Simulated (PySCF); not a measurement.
Gas-phase reaction: 2 GaCl₂NH₂ + NH₃ ⇌ 2 GaH₂Cl + Cl₂ + 3 NH

Energies from PySCF, thermal terms from the rigid-rotor harmonic-oscillator model, ideal gas at 1 bar. † marks an energy on the PBE0/def2-TZVP geometry and frequencies; other levels use their own. 6-31G* has spherical d functions here. Open shells (unrestricted): NH (multiplicity 3); the rest are closed-shell singlets. B3LYP is the form with VWN-RPA correlation. Ga: all electrons, no relativistic terms. GaCl₂NH₂, GaH₂Cl: computed as isolated molecules; such fragments, hydroxides, amides, oligomers or adducts are transient or little studied in the gas. Warning, point group unlike the PBE0 one: GaCl₂NH₂ (B3LYP/6-31G*).

BLYP/def2-TZVP† gives ΔH°(298 K) = 1566 kJ.

**Question.** What do r2SCAN/def2-TZVP†, B3LYP/def2-TZVP†, B3LYP/6-31G* give?

**Answer.** r2SCAN/def2-TZVP†: 1621 kJ; B3LYP/def2-TZVP†: 1580 kJ; B3LYP/6-31G*: 1543 kJ. For scale, ΔH°(298 K) is 1566 kJ at this level, 1646 kJ at ωB97M-V/def2-TZVP†, and runs from 1090 to 2182 kJ over the 20 levels computed.
